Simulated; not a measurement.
Reaction (formal exchange of groups at the Al–Cl bond): `[AlH2][Cl]` + `S[SiH]1C[SiH2]1` → `[AlH2][C@H]1[SiH2][Si@@H]1S` + HCl

Isolated molecules relaxed with PBE0-D4/def2-TZVP; ΔE leaves out vibrations. CBS: MP2 limit from def2 TZ/QZ plus the TZ coupled-cluster correction, frozen cores. This one scheme is used for every species. Functionals use def2-TZVPP. B3LYP here is the variant with VWN-RPA as its local correlation; programs differ in this. One conformer a species, not always the lowest.

CCSD(T)/CBS gives +122.4 kJ/mol.

Problem. Another level gave +120.6 kJ/mol. Which?
A. r2SCAN-D4/def2-TZVPP
B. CCSD(T)/def2-TZVPP
C. B2PLYP/def2-TZVPP
D. B3LYP/def2-TZVPP

Solution. B. CCSD(T)/def2-TZVPP 120.6, r2SCAN-D4 126.1, B2PLYP 131.0, B3LYP 136.4 kJ/mol.

Largest T1 diagnostic among the species: 0.013.

In def2-TZVPP, CCSD(T) changes the Hartree–Fock value by −27.6 kJ/mol (the triples alone add −4.3 kJ/mol) and MP2 changes it by −27.7 kJ/mol. The D4 term adds −9.4 kJ/mol with B3LYP and −5.4 kJ/mol with PBE0; it sums over pairs of atoms, weighted by their polarisabilities, and B3LYP, whose exchange is more repulsive, gets the larger term.

CCSD(T)/CBS has its own doubt, a few kJ/mol and more with outer-core shells, so smaller differences from it don't rank the levels.

Wall times of runs on species here (2 to 12 atoms): PBE0-D4/def2-TZVPP single point (4 runs), 0.2 to 5.5 s each; CCSD(T)/def2-TZVPP single point (4 runs), 0.25 s to 4.6 min each. They ran on 2 to 4 threads of AMD EPYC 7B13 or Arm Neoverse V1 (where recorded). Some hosts were shared with other jobs. The program was a development build.
